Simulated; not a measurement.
Reactions of CH6OSeSn, SMILES `C[O][SnH2][SeH]`.

Program: an electronic-structure code. Geometries: PBE0-D4/def2-TZVP. ΔE: electronic, gas phase. CCSD(T)/CBS adds triple-zeta CCSD(T) − MP2 to the extrapolated MP2 energy (def2 sets, frozen cores). This one scheme is used for every species. DFT in def2-TZVPP. Elements past krypton have def2 core potentials. For Ga, Hf, Se, Sn outer-core shells are correlated without core-valence functions, which leaves a few kJ/mol of doubt a bond. Scalar relativity is left out up to krypton. Each species was taken in one conformer, which may not be the lowest.

| reaction | CCSD(T)/CBS(def2) (kcal/mol) |
| --- | --- |
| `C[O][SnH2][SeH]` + `C[S][Hf]([OH])([F])[Cl]` → `C[O][Hf]([F])([Cl])[S]C` + `[OH][SnH2][SeH]` | -3.3 |
| `C[O][SnH2][SeH]` + `CBS` → `[SeH][SnH3]` + `COB(C)S` | -23.4 |
| `C[O][SnH2][SeH]` + `[CH3][Ga]([CH3])[OH]` → `[CH3][Ga]([CH3])[SeH]` + `C[O][SnH2][OH]` | ? |
| `C[O][SnH2][SeH]` + `N=CCl` → `N=C(Cl)[SeH]` + `C[O][SnH3]` | ? |
| `C[O][SnH2][SeH]` + `COCS` → `COCSC` + `[OH][SnH2][SeH]` | -13.4 |
| `C[O][SnH2][SeH]` + `[SiH3]C=S` → `S=C[SiH2][SeH]` + `C[O][SnH3]` | ? |
| `C[O][SnH2][SeH]` + `SC[SiH2]S` → `SC[SiH2][SeH]` + `C[O][SnH2][SH]` | 6.4 |
| `C[O][SnH2][SeH]` + `O[SiH](F)F` → `C[O][SnH2][OH]` + `F[SiH](F)[SeH]` | 30.4 |
| `C[O][SnH2][SeH]` + `SBCl` → `[Cl][SnH2][SeH]` + `COBS` | -26.8 |
| `C[O][SnH2][SeH]` + `N[SiH2]F` → `C[O][SnH2][NH2]` + `F[SiH2][SeH]` | 21.7 |

Problem. Fill in the missing values. (Estimate.)

Solution. The calculation gave: `C[O][SnH2][SeH]` + `[CH3][Ga]([CH3])[OH]` → `[CH3][Ga]([CH3])[SeH]` + `C[O][SnH2][OH]`: +4.3 kcal/mol; `C[O][SnH2][SeH]` + `N=CCl` → `N=C(Cl)[SeH]` + `C[O][SnH3]`: +31.0 kcal/mol; `C[O][SnH2][SeH]` + `[SiH3]C=S` → `S=C[SiH2][SeH]` + `C[O][SnH3]`: +6.7 kcal/mol.

Largest T1 diagnostic: 0.015, for `[SiH3]C=S`.

Wall times of runs on species here (5 to 13 atoms): PBE0-D4/def2-TZVPP single point (28 runs), 1.2 to 8 s each on 2 to 4 threads, plus one NVIDIA H100 GPU for 2 of the runs; PBE0-D4/def2-TZVP vibrational analysis (22 runs), 26 s to 7.6 min each on 2 to 4 threads. They ran on various AMD EPYC and Arm Neoverse processors (where recorded). Some hosts and some GPUs were shared, and the program was a development build.
